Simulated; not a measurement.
Ni III, configuration [Ar] 3d8 (the NIST ground configuration).

Calculated with a radial shooting solver on a logarithmic mesh with Libxc functionals: scalar-relativistic Kohn-Sham, exchange-only r2SCAN, spin-polarised, spherical densities, finite nucleus; open shells are filled with parallel spins first; meta-GGA in the generalised Kohn-Sham scheme; Fermi nuclear charge, rms radius 3.7757 fm.

Energy parts (eV):
| part | energy |
|---|---|
| total | -41323.300 |
| kinetic | 41928.932 |
| electron-nucleus | -98744.821 |
| Hartree | 17175.698 |
| exchange | -1683.110 |

Orbitals (lengths in bohr, moments of r in powers of bohr; <r^-3> diverges for s and p1/2; r(90%) holds 90 % of the orbital's charge):
| orbital | occ. | eigenvalue (eV) | <r^2> | r(90%) | <r> | <r^-3> |
|---|---|---|---|---|---|---|
| 1s down | 1 | -8258.456 | 0.003938 | 0.0966 | 0.05410 | - |
| 1s up | 1 | -8258.445 | 0.003938 | 0.0966 | 0.05410 | - |
| 2s up | 1 | -1011.433 | 0.07061 | 0.379 | 0.2445 | - |
| 2s down | 1 | -1009.891 | 0.07046 | 0.378 | 0.2443 | - |
| 2p up | 3 | -870.7614 | 0.05692 | 0.352 | 0.2153 | 624.3 |
| 2p down | 3 | -869.5947 | 0.05676 | 0.352 | 0.2150 | 625.6 |
| 3s up | 1 | -135.4561 | 0.6310 | 1.11 | 0.7394 | - |
| 3s down | 1 | -132.1514 | 0.6348 | 1.11 | 0.7415 | - |
| 3p up | 3 | -93.9920 | 0.7124 | 1.20 | 0.7775 | 78.94 |
| 3p down | 3 | -90.7242 | 0.7196 | 1.21 | 0.7812 | 77.99 |
| 3d up | 5 | -28.5768 | 1.184 | 1.65 | 0.9545 | 7.201 |
| 3d down | 3 | -25.5593 | 1.283 | 1.72 | 0.9874 | 6.933 |

The highest occupied level is 3d down at -25.559 eV. The electron density at the nucleus is 1.976e+04 e/bohr^3 (large components only). Spin moment in Bohr magnetons: 2. The spin density at the nucleus is -0.526 e/bohr^3 (1s 0.008, 2s -1.753, 3s 1.220). For comparison, the ionisation energy in NIST's Atomic Spectra Database is 35.19 eV (measured). In exact Kohn-Sham theory the highest level is minus the ionisation energy, but local and semilocal functionals leave it too shallow, through self-interaction and a potential that decays too fast; potentials with the right tail come closer. Summed over all electrons, <r^2> = 15.82 bohr^2, which gives a Langevin (diamagnetic) susceptibility term of -12.5 x 10^-6 cm^3/mol.

Cost: the run behind this took 0.18 s of wall time on one thread (processor not recorded).
